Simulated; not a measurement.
Reactions of F2HOY, SMILES `[OH][Y]([F])[F]`.

Isolated molecules relaxed with PBE0-D4/def2-TZVP; ΔE leaves out vibrations. CCSD(T)/CBS adds triple-zeta CCSD(T) − MP2 to the extrapolated MP2 energy (def2 sets, frozen cores). This one scheme is used for every species. Elements past krypton have def2 core potentials. For Y outer-core shells are correlated without core-valence functions, which leaves a few kJ/mol of doubt a bond. One conformer a species, not always the lowest.

(1) Order these by ΔE at CCSD(T)/CBS, lowest first. (Best estimate.)
A. `[OH][Y]([F])[F]` + NH₃ → `[NH2][Y]([OH])[F]` + H–F
B. `[OH][Y]([F])[F]` + CH₄ → `[CH3][Y]([F])[F]` + H₂O
C. `[OH][Y]([F])[F]` + HCl → `[OH][Y]([F])[Cl]` + H–F
D. `[OH][Y]([F])[F]` + CH₄ → `[CH3][Y]([OH])[F]` + H–F
E. `[OH][Y]([F])[F]` + HCl → `[F][Y]([F])[Cl]` + H₂O
F. `[OH][Y]([F])[F]` + NH₃ → `[NH2][Y]([F])[F]` + H₂O
G. `[OH][Y]([F])[F]` + H₂O → `[OH][Y]([OH])[F]` + H–F

Largest T1 diagnostic: 0.015, for `[OH][Y]([F])[F]`.

Results:

(1) E (-0.60 eV), C (-0.10 eV), G (+0.56 eV), F (+0.77 eV), A (+1.33 eV), B (+2.10 eV), D (+2.65 eV).

Wall-clock times of runs on species here (2 to 8 atoms): PBE0-D4/def2-TZVP relaxation (13 runs), 0.65 to 54 s each; PBE0-D4/def2-TZVP vibrational analysis (13 runs), 0.8 s to 2.2 min each. They ran on 2 to 4 threads of AMD EPYC 7R13 or Arm Neoverse V1 (where recorded). Some hosts were shared, so the times are rough. The program was a development build.
